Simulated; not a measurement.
Question: All-electron atom: the nobelium ion No+ in [Rn] 5f14 7s1. All-electron calculation, scalar-relativistic Kohn-Sham, exchange-only B88, spin-polarised, spherical densities, finite nucleus; open shells are filled with parallel spins first (spin-orbit coupling, left out, can overturn this in heavy ions); Fermi nuclear charge, rms radius 5.9 fm (estimated from 0.836 A^(1/3) + 0.57 fm). Program: a radial shooting solver on a logarithmic mesh with Libxc functionals. Some entries of the table are withheld. Estimate them.

orbital,occ.,eigenvalue (eV),<r> (bohr)
1s up,1,-149955.3,0.01161
1s down,1,-149955.3,0.01161
2s up,1,-29220.96,0.04870
2s down,1,-29220.96,0.04870
2p up,3,-23264.62,0.04691
2p down,3,-23264.62,0.04691
3s down,1,-7613.373,0.1261
3s up,1,-7613.369,0.1261
3p down,3,-5997.541,0.1329
3p up,3,-5997.537,0.1329
3d down,5,-4813.844,0.1216
3d up,5,-4813.841,0.1216
4s up,1,-2051.747,0.2703
4s down,1,-2051.746,0.2703
4p up,3,-1526.345,0.2959
4p down,3,-1526.343,0.2959
4d up,5,-1075.251,0.3057
4d down,5,-1075.248,0.3057
4f up,7,-624.9045,0.2945
4f down,7,-624.9043,0.2945
5s down,1,-477.8200,0.5455
5s up,1,-477.8089,0.5455
5p down,3,-308.2107,0.6211
5p up,3,-308.1968,0.6211
5d down,5,-152.3215,0.7159
5d up,5,-152.3110,0.7160
6s up,1,(1),1.207
6s down,1,(2),1.206
6p up,3,-31.6134,1.570
6p down,3,-31.4363,1.559
5f up,7,-11.6288,(3)
5f down,7,-11.5789,(4)
7s up,1,-9.7064,3.454
7s down,0,-8.3625,3.448

Answer: 
(1) 6s up eigenvalue (eV): -69.5245
(2) 6s down eigenvalue (eV): -69.4961
(3) 5f up <r> (bohr): 1.062
(4) 5f down <r> (bohr): 1.053

The calculation behind this took 0.43 s (wall time) on one thread (processor not recorded).
